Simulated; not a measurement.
Reactions of FGeH6NSi, SMILES `F[SiH2][NH][GeH3]`.

Computed with an electronic-structure code on PBE0-D4/def2-TZVP structures; ΔE is electronic, products minus reactants. CCSD(T)/CBS is the MP2 limit (def2-TZVPP, def2-QZVPP) plus CCSD(T) − MP2 in def2-TZVPP, frozen cores. This one scheme is used for every species. For Ga, Ge outer-core shells are correlated without core-valence functions, which leaves a few kJ/mol of doubt a bond. Scalar relativity is left out up to krypton. Each species was taken in one conformer, which may not be the lowest.

Task: Order these by ΔE at CCSD(T)/CBS, lowest first. (An estimate is asked.)
A. `F[SiH2][NH][GeH3]` + `[OH][GaH2]` → `[OH][GaH][SiH2]F` + `[NH2][GeH3]`
B. `F[SiH2][NH][GeH3]` + `CC=N` → `C/C=[N]\[GeH3]` + `N[SiH2]F`
C. `F[SiH2][NH][GeH3]` → `N[SiH2]F` + `[GeH2]`
D. `F[SiH2][NH][GeH3]` + CH₄ → `C[SiH2][NH][GeH3]` + H–F
E. `F[SiH2][NH][GeH3]` + `[OH][GeH2][F]` → `[F][GeH2][O][GeH3]` + `N[SiH2]F`
F. `F[SiH2][NH][GeH3]` → `[NH2][GeH3]` + `F[SiH]`

Result: E (-5.7 kcal/mol), B (+4.2 kcal/mol), A (+18.8 kcal/mol), D (+37.9 kcal/mol), C (+42.7 kcal/mol), F (+69.1 kcal/mol).

Largest T1 diagnostic: 0.015, for `F[SiH]`.

Wall times of runs on species here (2 to 13 atoms): PBE0-D4/def2-TZVPP single point (14 runs), 0.15 to 3.7 s each; PBE0-D4/def2-TZVP vibrational analysis (12 runs), 1.2 s to 2.9 min each. They ran on 2 to 4 threads of various AMD EPYC, Arm Neoverse and Intel Xeon processors (where recorded). Some hosts were shared, so the times are rough. The program was a development build.
